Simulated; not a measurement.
Program: an electronic-structure code. Geometries: PBE0-D4/def2-TZVP. ΔE: electronic, gas phase. CCSD(T)/CBS is the MP2 limit (def2-TZVPP, def2-QZVPP) plus CCSD(T) − MP2 in def2-TZVPP, frozen cores. DFT in def2-TZVPP. B3LYP here is the variant with VWN-RPA as its local correlation; programs differ in this. Elements past krypton have def2 core potentials. For I outer-core shells are correlated without core-valence functions, which leaves a few kJ/mol of doubt a bond. One conformer a species, not always the lowest.

Consider the redistribution: `C[SiH](C)CCl` + `[SiH3]OCI` → `C[SiH](C)I` + `[SiH3]OCCCl`.

`C[SiH](C)CCl`:

Z-matrix (Å, degrees):
```
C
Si 1 1.866
H 1 1.093 2 110.4
H 1 1.093 2 111.2 3 -120.0
H 1 1.093 2 110.8 3 119.9
C 2 1.866 1 112.0 3 -61.6
C 2 1.891 1 109.6 3 60.2
H 2 1.494 1 109.9 3 175.9
H 6 1.093 2 110.4 1 61.6
H 6 1.093 2 110.8 1 -58.2
H 6 1.093 2 111.3 1 -178.3
Cl 7 1.791 2 110.3 1 -61.6
H 7 1.091 2 112.0 1 57.5
H 7 1.091 2 112.0 1 179.2
```

`[SiH3]OCI`:

Z-matrix (Å, degrees):
```
Si
O 1 1.663
H 1 1.482 2 111.0
H 1 1.479 2 105.0 3 119.7
H 1 1.487 2 109.0 3 -121.1
C 2 1.364 1 124.6 3 82.4
I 6 2.191 2 113.6 1 -67.9
H 6 1.091 2 113.6 1 49.8
H 6 1.087 2 110.2 1 176.0
```

`C[SiH](C)I`:

```xyz
11

C     1.499   -0.087    0.542
Si    0.072   -0.051   -0.654
C    -1.541    0.383    0.170
I    -0.147   -2.279   -1.675
H     1.316   -0.810    1.340
H     1.632    0.901    0.993
H     2.426   -0.363    0.036
H     0.354    0.880   -1.777
H    -1.774   -0.331    0.963
H    -1.476    1.382    0.612
H    -2.361    0.377   -0.550
```

`[SiH3]OCCCl`:

Z-matrix (Å, degrees):
```
Si
O 1 1.647
H 1 1.480 2 106.2
H 1 1.489 2 110.6 3 -120.0
H 1 1.489 2 110.6 3 120.0
C 2 1.409 1 122.7 3 180.0
C 6 1.510 2 107.5 1 -179.5
H 6 1.097 2 111.1 1 -59.5
H 6 1.097 2 111.1 1 60.6
Cl 7 1.777 6 109.9 2 -179.9
H 7 1.089 6 110.9 2 60.9
H 7 1.089 6 110.9 2 -60.8
```

Q: Is it downhill or uphill in electronic energy at CCSD(T)/CBS, and by how much? (Best estimate.)

A: Computed: Downhill: ΔE = -113.1 kJ/mol.

Q: What do these levels give: PBE-D4, B3LYP-D4, ωB97X-V, ωB97M-V, r2SCAN, PBE0? (Best estimate.)

A: the program gave: PBE-D4 -100.0, B3LYP-D4 -103.1, ωB97X-V -115.5, ωB97M-V -113.0, r2SCAN -108.6, PBE0 -115.3 kJ/mol.

Largest T1 diagnostic among the species: 0.011.

In def2-TZVPP, CCSD(T) changes the Hartree–Fock value by +24.5 kJ/mol (the triples alone add +4.9 kJ/mol) and MP2 changes it by +19.8 kJ/mol. From PBE to PBE0 (25 % exact exchange), in def2-TZVPP and without D4, ΔE moves by −11.7 kJ/mol. The D4 term adds +5.9 kJ/mol with B3LYP and +3.1 kJ/mol with PBE0; it sums over pairs of atoms, weighted by their polarisabilities, and B3LYP, whose exchange is more repulsive, gets the larger term.

Wall times of runs on species here (9 to 14 atoms): PBE-D4/def2-TZVPP single point (4 runs), 2.2 to 3.4 s each; B3LYP-D4/def2-TZVPP single point (4 runs), 3.9 to 6.5 s each; B97M-V/def2-TZVPP single point, 12 s; wB97M-V/def2-TZVPP single point (4 runs), 10 to 13 s each; PBE0-D4/def2-TZVP relaxation (4 runs), 21 to 28 s each; CCSD(T)/def2-TZVPP single point (4 runs), 2.3 to 6 min each. They ran on 4 threads of various Arm Neoverse and Intel Xeon processors. The hosts were shared, so the times are rough. The program was a development build.
